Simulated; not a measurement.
A single point on C$_{4}$H$_{9}$AuN$_{2}$, SMILES `CC#[N+][Au-][N](C)C`.

```yaml
crystal:
  periodic: [false, false, false]
  atoms:
    - {symbol: C, position_ang: [3.289940, -1.208835, 2.932607]}
    - {symbol: C, position_ang: [2.277916, -0.901381, 1.950382]}
    - {symbol: N, position_ang: [1.471664, -0.651925, 1.174352]}
    - {symbol: Au, position_ang: [0.063757, -0.167918, -0.122960]}
    - {symbol: N, position_ang: [-1.309671, 0.243140, -1.462001]}
    - {symbol: C, position_ang: [-1.155165, 1.426195, -2.264614]}
    - {symbol: C, position_ang: [-2.689132, 0.018448, -1.123958]}
    - {symbol: H, position_ang: [2.822218, -1.633725, 3.822473]}
    - {symbol: H, position_ang: [4.002055, -1.929636, 2.526647]}
    - {symbol: H, position_ang: [3.823794, -0.299003, 3.213014]}
    - {symbol: H, position_ang: [-0.115514, 1.556296, -2.573003]}
    - {symbol: H, position_ang: [-1.474150, 2.357925, -1.760516]}
    - {symbol: H, position_ang: [-1.762842, 1.341919, -3.180273]}
    - {symbol: H, position_ang: [-3.142788, 0.826585, -0.519713]}
    - {symbol: H, position_ang: [-2.808677, -0.915391, -0.570302]}
    - {symbol: H, position_ang: [-3.293414, -0.062694, -2.042145]}
basis:
  gaussian: {orbitals: def2-TZVPP}
hamiltonian: {xc: pbe}
correlation: {method: rpa}
```

```sh
$ dft run in.yaml --threads 2 --pin off --events-out ev --progress --plain --max-ram 32768MiB --backend cuda --devices 0, --max-vram 18GiB
```

It prints (some lines left out):

```
Functional definition: PBE
2242 factors; integrals over basis functions are off by at most 9.0e-4 eV
mean field evaluation 1: about -10939.4872 eV, gradient 1.0e2 eV
mean field evaluation 2: about -10939.4750 eV, gradient 1.0e2 eV
mean field evaluation 4: about -10949.8863 eV, gradient 7.7e1 eV
mean field evaluation 8: about -10962.7233 eV, gradient 3.8e0 eV
mean field evaluation 16: about -10962.7527 eV, gradient 6.6e-3 eV
mean field -10962.75272663 eV, -402.8737318831 hartree, gradient 3.2e-6 eV, S^2 0.000000; 2 other end points of the search recorded, 0 dependent functions left out
6 core orbitals not correlated: weight in the atoms' cores, before any rotation towards them, 1.000 or more for the frozen orbitals, at most 0.000 for the correlated occupied ones
reference -10894.82804159 eV, -400.3775457489 hartree; 27, 27 occupied and 335, 335 virtual orbitals, 2242 factors
Total energy: -10965.31331540 eV, -402.9678317845 hartree
```

Hardware: 2 threads of an AMD EPYC 7R13 on a shared host and a share of an NVIDIA H100 80 GB. Wall time 7.5 s, peak host memory 1.6 GiB.
